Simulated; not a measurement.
Saddle point of CH6Cl2Si, singlet (CH₅ClSi ([CH3][SiH2][Cl]) + HCl → SiH₂Cl₂ ([Cl][SiH2][Cl]) + CH₄; bonds formed: Si1–Cl7, C2–H6; bonds broken: Si1–C2, H6–Cl7), PBE0-D4/def2-TZVP structure:

```tsv
atom	x (Å)	y (Å)	z (Å)
Si1	-0.9295	-0.3518	-0.2159
C2	1.1404	0.0222	-0.0472
H3	-0.5463	-1.2717	-1.3225
H4	-1.5245	-1.2089	0.8196
Cl5	-2.0389	0.9945	-1.2696
H6	0.3025	0.5834	0.7274
Cl7	-0.8913	1.2885	1.7299
H8	1.8253	0.6195	0.5703
H9	1.2570	0.3505	-1.0788
H10	1.4052	-1.0262	0.0868
```

Energies are electronic, without zero-point energy. Barriers and step energies count from the start structure reached by relaxing down the imaginary mode; all methods use the PBE0-D4 structures, on which another method's saddle can fall below an end. Basis: def2-TZVPP, with def2-QZVPP for the basis limit; cores frozen in the correlated methods. B3LYP uses VWN-RPA correlation. Extrapolation: Hartree–Fock as exp(−7.88 √X), correlation as X^−2.97.

| method | barrier (kJ/mol) | step energy (kJ/mol) |
| --- | --- | --- |
| SPW92 | ? | -71.2 |
| PBE-D4 | 165.6 | -81.9 |
| BLYP-D4 | 186.9 | -84.8 |
| r2SCAN-D4 | 176.1 | -88.3 |
| B97M-V | 195.6 | -90.0 |
| PBE0-D4 | 181.2 | -84.4 |
| B3LYP-D4 | 198.1 | -86.9 |
| r2SCAN0-D4 | 186.9 | -89.0 |
| BHLYP-D4 | 216.4 | -90.8 |
| CAM-B3LYP-D4 | ? | -85.8 |
| wB97X-V | 202.6 | -87.0 |
| wB97M-V | 195.7 | -87.0 |
| B2PLYP | ? | -89.5 |
| PBE-QIDH | 194.1 | -87.6 |
| RPA on PBE | 211.6 | -84.5 |
| HF | 266.4 | -100.7 |
| MP2 | 198.6 | -88.2 |
| CCSD | 220.5 | -86.2 |
| CCSD(T) | 209.3 | -85.0 |

Q: Fill in the withheld barriers. (Judge from chemistry; the value comes from the calculation.)

A: The calculation gives: CAM-B3LYP-D4 206.5; SPW92 139.5; B2PLYP 204.9 kJ/mol. Each is the energy of the saddle less that of the start structure, by the same method.

For comparison, the barrier by CCSD(T) at an estimated basis limit (MP2 extrapolated from triple and quadruple zeta, plus CCSD(T) − MP2 in triple zeta) is 200.6 kJ/mol.

T1 diagnostic: at most 0.011.

Labels in which every atom is bracketed show which atoms are joined, not bond orders.

For scale, one of the runs: CCSD(T)/def2-TZVPP, 241 basis functions, launched by `dft run in.yaml --threads 4 --pin off --events-out ev --progress --plain --max-ram 9574MiB`. Time: 81 s of wall clock on 4 CPU threads of an Arm Neoverse V2; the host was shared. Peak host memory: 4.2 GiB.
